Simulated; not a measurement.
Species: Rf7+. Configuration: [Rn] 5f10 7p1 (not the ground configuration). Calculated with a radial shooting solver on a logarithmic mesh with Libxc functionals: Dirac Kohn-Sham, PBE, spin-unpolarised, spherical densities, finite nucleus; open shells fill j = l - 1/2 first; Fermi nuclear charge, rms radius 5.95 fm (estimated from 0.836 A^(1/3) + 0.57 fm).

Radial electron density D(r) = 4 pi r^2 rho(r):

r (bohr)   D(r) (e/bohr)
0.0008846          40.20
0.001199           56.42
0.001638           77.76
0.00222            102.7
0.003008           129.9
0.004077           155.0
0.005525           172.0
0.007488           174.9
0.01023            163.7
0.01386            151.3
0.01879            157.5
0.02547            186.7
0.03451            207.4
0.04677            188.5
0.0639             170.5
0.0866             199.6
0.1174             193.5
0.1591             141.0
0.2156             153.1
0.2922             134.4
0.396              69.87
0.541              58.46
0.7331             44.72
0.9936             25.13
1.347              11.52
1.825              3.210
2.473             0.8659
3.379             0.1821
4.579            0.01002

D(r) has 4 maxima, at r = 0.00680, 0.0348, 0.0992, 0.239 bohr, and minima at 0.0151, 0.0614, 0.172 bohr, inside which lie 2.17, 10.72, 30.25 electrons.

Run time: the run behind this needed 0.28 s of wall time on one thread (processor not recorded).
